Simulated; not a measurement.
Input (CCSD(T)/aug-cc-pVDZ):

Input:
```yaml
crystal:
  periodic: [false, false, false]
  atoms:
    - {symbol: C, position_ang: [1.47166381, -0.13742564, -0.16023886]}
    - {symbol: C, position_ang: [0.24591742, -0.00505859, -0.03640495]}
    - {symbol: O, position_ang: [-1.10612656, 0.18015862, 0.07910224]}
    - {symbol: H, position_ang: [-1.45647492, -0.58636359, 0.54704496]}
basis:
  gaussian:
    orbitals: aug-cc-pVDZ
total_charge: -1
magnetization: {spin_polarized: false}
correlation: {method: ccsd_t, electrons: outside_noble_gas}
output: {forces: true}
```

End of the output:

```
WARN dft: RAYON_NUM_THREADS=1 ignored (pool sized by the plan → 1); use --threads N
Functional definition: HF
integrals: 0.06 GiB planned
784 factors; integrals over basis functions are off by at most 7.5e-4 eV
mean field: 0.15 GiB planned
mean field evaluation 1: about -4106.2384 eV, gradient 3.9e1 eV
mean field evaluation 2: about -4106.2389 eV, gradient 3.9e1 eV
mean field evaluation 4: about -4110.6866 eV, gradient 3.6e0 eV
mean field evaluation 8: about -4110.7879 eV, gradient 1.5e-1 eV
mean field evaluation 16: about -4110.7749 eV, gradient 1.4e0 eV
mean field -4110.78804863 eV, -151.0686743951 hartree, gradient 2.7e-6 eV, S^2 0.000000; 0 other end points of the search recorded, 0 dependent functions left out
3 core orbitals not correlated
reference -4110.78804863 eV, -151.0686743951 hartree; 8, 8 occupied and 67, 67 virtual orbitals, 784 factors
densities: 0.29 GiB planned
second order -12.71053845 eV of doubles, -0.00000000 eV of singles
coupled cluster: 0.21 GiB planned
cycle   1  -12.54704343 eV  change    1.6e-1 eV  update   9.7e-2
cycle   2  -12.91926674 eV  change   -3.7e-1 eV  update   3.1e-2
cycle   3  -13.02086931 eV  change   -1.0e-1 eV  update   1.7e-2
cycle   4  -13.01823391 eV  change    2.6e-3 eV  update   5.5e-3
cycle   5  -13.01869272 eV  change   -4.6e-4 eV  update   2.7e-3
cycle   6  -13.01915913 eV  change   -4.7e-4 eV  update   8.8e-4
cycle   7  -13.01877199 eV  change    3.9e-4 eV  update   4.6e-4
cycle   8  -13.01855386 eV  change    2.2e-4 eV  update   2.1e-4
cycle   9  -13.01857698 eV  change   -2.3e-5 eV  update   1.1e-4
cycle  10  -13.01858045 eV  change   -3.5e-6 eV  update   4.8e-5
cycle  11  -13.01856430 eV  change    1.6e-5 eV  update   2.2e-5
cycle  12  -13.01858322 eV  change   -1.9e-5 eV  update   1.1e-5
cycle  13  -13.01858862 eV  change   -5.4e-6 eV  update   3.8e-6
perturbative correction -0.58460622 eV, -0.0214838823 hartree
the calculation of the forces begins
Total energy: -4124.39124348 eV, -151.5685825849 hartree
Atom 0 at     1.471664    -0.137426    -0.160239 Å, force     2.995204    -0.325798    -0.301334 eV/Å
Atom 1 at     0.245917    -0.005059    -0.036405 Å, force    -2.235339     0.189270     0.253859 eV/Å
Atom 2 at    -1.106127     0.180159     0.079102 Å, force    -0.768303     0.251450    -0.012983 eV/Å
Atom 3 at    -1.456475    -0.586364     0.547045 Å, force     0.008439    -0.114922     0.060458 eV/Å
Dipole moment:    -1.478777    -0.110844     0.294879 e Å
```
